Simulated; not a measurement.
Two structures of CH₇InN₂, closed shell, reached by relaxing down either side of one saddle point (PBE0-D4/def2-TZVP). Energies are electronic, without zero-point energy. Program: an electronic-structure code. Basis: def2-TZVPP and def2-QZVPP. Cores are frozen in the correlated methods. Filled d shells of the heavier atoms are correlated. Core potentials replace the inner electrons of the atoms past krypton. The def2 sets are not built for correlating such inner shells, so the correlated values are less sure here. Extrapolation: Hartree–Fock as exp(−7.88 √X), correlation as X^−2.97. First:

```xyz
11
angstrom
In 0.0926 -0.0951 0.0913
N 1.9747 0.4167 0.6411
N -0.4577 -1.8997 0.8288
H 0.2584 -2.5383 1.1407
C -1.1641 1.1324 -1.1284
H 2.3906 -0.0456 1.4356
H 2.2388 1.3900 0.6479
H -1.1896 -2.4193 0.3692
H -0.6232 1.4432 -2.0231
H -2.0608 0.5892 -1.4254
H -1.4595 2.0263 -0.5776
```

Second:

In1  (-0.664, -0.535, -0.157)
N2  (1.523, -0.051, 0.814)
N3  (-0.232, -2.219, 0.664)
H4  (1.464, -1.026, 1.129)
C5  (-1.207, 1.293, -1.088)
H6  (1.620, 0.554, 1.620)
H7  (2.344, 0.062, 0.234)
H8  (-0.958, -2.924, 0.535)
H9  (-0.466, 1.550, -1.847)
H10  (-2.185, 1.208, -1.562)
H11  (-1.240, 2.087, -0.341)
(Å)

Which bonds change from the first to the second?

CH₇InN₂ ([CH3][In]([NH2])[NH2]) → CH₄InN ([CH3][In][NH]) + NH₃ (still joined by a long In–N bond); bonds formed: N2–H4; bonds broken: N3–H4; bonds weakened to dative contacts: In1–N2.

Give the saddle point's structure and its height above each. (Judge from chemistry; the value comes from the calculation.)

By the calculation: 1.868 eV above the first and 0.497 eV above the second (CCSD(T) at an estimated basis limit (MP2 extrapolated from triple and quadruple zeta, plus CCSD(T) − MP2 in triple zeta)).
```xyz
11
angstrom
In -0.4815 -0.2984 -0.1518
N 1.5273 -0.1629 0.8719
N -0.0501 -2.0056 0.6717
H 1.0448 -1.3353 1.0224
C -1.2787 1.3792 -1.1623
H 1.6538 0.3716 1.7223
H 2.3890 -0.1077 0.3436
H -0.5756 -2.8680 0.6924
H -0.6338 1.6307 -2.0047
H -2.2829 1.1693 -1.5277
H -1.3121 2.2269 -0.4777
```

The T1 diagnostic stays at or below 0.022. The restricted Hartree–Fock reference is unstable towards an unrestricted one at one or more of these structures.

Labels in which every atom is bracketed show which atoms are joined, not bond orders.

For scale, one of the runs: CCSD(T)/def2-TZVPP, 241 basis functions, launched by `dft run in.yaml --threads 8 --pin off --events-out ev --progress --plain --max-ram 19148MiB`. Hardware: 8 CPU threads of an Intel Xeon Platinum 8259CL, shared host. Wall time 64 s; peak host memory 5.3 GiB.
